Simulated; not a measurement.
Program: an electronic-structure code.

Input file:

```yaml
crystal:
  periodic: [false, false, false]
  atoms:
    - { symbol: Hf, position_ang: [-0.326029, -0.655648, 0.413974] }
    - { symbol: O, position_ang: [-0.787205, -0.053152, 2.212363] }
    - { symbol: Si, position_ang: [-1.211169, 0.544675, 3.724114] }
    - { symbol: H, position_ang: [-2.705333, 0.67264, 3.821203] }
    - { symbol: H, position_ang: [-0.729348, -0.414192, 4.781302] }
    - { symbol: H, position_ang: [-0.567056, 1.88452, 3.942768] }
    - { symbol: F, position_ang: [0.931442, 0.691627, -0.125932] }
    - { symbol: F, position_ang: [-2.022955, -0.500465, -0.472005] }
    - { symbol: F, position_ang: [0.396847, -2.054523, -1.086169] }
    - { symbol: O, position_ang: [0.343984, -2.507872, 1.272631] }
    - { symbol: Al, position_ang: [0.918594, -3.569569, -0.181312] }
    - { symbol: H, position_ang: [2.507156, -3.702109, -0.198833] }
    - { symbol: H, position_ang: [-0.108281, -4.75758, -0.455745] }
    - { symbol: H, position_ang: [0.326656, -2.718952, 2.221639] }
basis:
  gaussian: { orbitals: def2-SVP }
hamiltonian:
  xc: pbe
neb:
  order_check: false
  images: 3
  f_tol: 0.05
  max_iterations: 8
  climbing: false
  final_atoms:
    - { symbol: Hf, position_ang: [0.19186752, -0.59070686, 0.20274064] }
    - { symbol: O, position_ang: [0.03467131, -0.36808746, 2.52693388] }
    - { symbol: Si, position_ang: [-1.38906295, 0.06355609, 3.42268515] }
    - { symbol: H, position_ang: [-2.40652692, -0.99590843, 3.16790337] }
    - { symbol: H, position_ang: [-0.95489057, 0.04746806, 4.86102354] }
    - { symbol: H, position_ang: [-1.85740292, 1.43222063, 3.04919006] }
    - { symbol: F, position_ang: [1.87994631, 0.22289611, 0.75904511] }
    - { symbol: F, position_ang: [-1.6386612, 0.01226238, 0.57564255] }
    - { symbol: F, position_ang: [0.25552431, -0.08070565, -1.65728482] }
    - { symbol: O, position_ang: [0.32493906, -2.5349469, 0.19181391] }
    - { symbol: Al, position_ang: [0.49603038, -4.24644083, 0.00063627] }
    - { symbol: H, position_ang: [0.34732496, -4.86571297, -1.46041288] }
    - { symbol: H, position_ang: [0.78372685, -5.10359355, 1.31584346] }
    - { symbol: H, position_ang: [0.89981684, -0.13290062, 2.91423776] }
  initial_path: idpp
  optimiser: cg
```

Launched with:

```bash
$ dft run input.yaml --threads 4 --pin off --max-ram 5120MiB --backend cpu --events-out ev --progress --plain --runs-dir out
```

Q: What happens when this is run?

A: The input was rejected before any iteration.

```
Error: YAML parse error: error: line 44 column 14: unknown variant `cg`, expected one of quadratic_models, fire, lbfgs
  --> <input>:44:14
   |
42 |     - { symbol: H, position_ang: [0.89981684, -0.13290062, 2.91423776] }
43 |   initial_path: idpp
44 |   optimiser: cg
   |              ^ unknown variant `cg`, expected one of quadratic_models, fire, lbfgs
```

Time and hardware: the PBE/def2-SVP path search behind this (14 atoms in its input) lasted 0.02 s of wall time on 4 threads of Arm Neoverse V2. The host was shared, and the program was a development build.
